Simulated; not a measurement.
All-electron atom: Mc in [Rn] 5f14 6d10 7s1.5 7p3.5 (fractional occupations, a model configuration).

Calculated with a radial shooting solver on a logarithmic mesh with Libxc functionals: scalar-relativistic Kohn-Sham, LDA (Slater exchange, Perdew-Wang correlation), spin-polarised, spherical densities, finite nucleus; open shells are filled with parallel spins first (spin-orbit coupling, left out, can overturn this in heavy ions); Fermi nuclear charge, rms radius 6.1 fm (estimated from 0.836 A^(1/3) + 0.57 fm).

Energy parts (eV):
| part | energy |
|---|---|
| total | -1371517.93 |
| kinetic | 1860196.28 |
| electron-nucleus | -3695751.09 |
| Hartree | 482948.54 |
| exchange-correlation | -18911.67 |

Orbitals (lengths in bohr, moments of r in powers of bohr; r(max) is where P^2 peaks):
| orbital | occ. | eigenvalue (eV) | <1/r> | r(max) |
|---|---|---|---|---|
| 1s up | 1 | -206703.8 | 201.0 | 0.004883 |
| 1s down | 1 | -206703.8 | 201.0 | 0.004883 |
| 2s up | 1 | -42663.74 | 47.43 | 0.03249 |
| 2s down | 1 | -42663.72 | 47.43 | 0.03249 |
| 2p up | 3 | -31414.56 | 32.56 | 0.03071 |
| 2p down | 3 | -31414.54 | 32.56 | 0.03071 |
| 3s up | 1 | -11516.07 | 16.75 | 0.09464 |
| 3s down | 1 | -11516.05 | 16.75 | 0.09464 |
| 3p up | 3 | -8527.321 | 12.76 | 0.1042 |
| 3p down | 3 | -8527.301 | 12.76 | 0.1042 |
| 3d up | 5 | -6812.936 | 11.41 | 0.08664 |
| 3d down | 5 | -6812.919 | 11.41 | 0.08664 |
| 4s up | 1 | -3339.256 | 7.302 | 0.2101 |
| 4s down | 1 | -3339.231 | 7.302 | 0.2101 |
| 4p up | 3 | -2373.414 | 5.819 | 0.2378 |
| 4p down | 3 | -2373.387 | 5.819 | 0.2378 |
| 4d up | 5 | -1722.473 | 5.187 | 0.2408 |
| 4d down | 5 | -1722.445 | 5.187 | 0.2408 |
| 4f up | 7 | -1131.586 | 4.817 | 0.2022 |
| 4f down | 7 | -1131.560 | 4.817 | 0.2022 |
| 5s up | 1 | -895.2461 | 3.476 | 0.4169 |
| 5s down | 1 | -895.2032 | 3.476 | 0.4169 |
| 5p up | 3 | -570.4193 | 2.800 | 0.4818 |
| 5p down | 3 | -570.3719 | 2.800 | 0.4818 |
| 5d up | 5 | -330.5873 | 2.395 | 0.5291 |
| 5d down | 5 | -330.5284 | 2.395 | 0.5291 |
| 6s up | 1 | -177.9605 | 1.606 | 0.8166 |
| 6s down | 1 | -177.8514 | 1.606 | 0.8166 |
| 5f up | 7 | -113.0771 | 1.973 | 0.5771 |
| 5f down | 7 | -113.0017 | 1.973 | 0.5770 |
| 6p up | 3 | -87.1965 | 1.231 | 0.9934 |
| 6p down | 3 | -87.0355 | 1.233 | 0.9933 |
| 6d up | 5 | -22.9838 | 0.8815 | 1.253 |
| 6d down | 5 | -22.4994 | 0.8891 | 1.249 |
| 7s up | 1 | -19.8176 | 0.6272 | 1.807 |
| 7s down | 0.5 | -18.7351 | 0.6345 | 1.793 |
| 7p up | 3 | -5.3089 | 0.3971 | 2.609 |
| 7p down | 0.5 | -4.0227 | 0.3874 | 2.610 |

The highest occupied level is 7p down at -4.023 eV. Spin moment in Bohr magnetons: 3. The spin density at the nucleus is 1603 e/bohr^3 (1s 2, 2s 3, 3s 1, 4s -0, 5s 0, 6s -3, 7s 1601).

The run behind this took 0.36 s on one thread (processor not recorded).
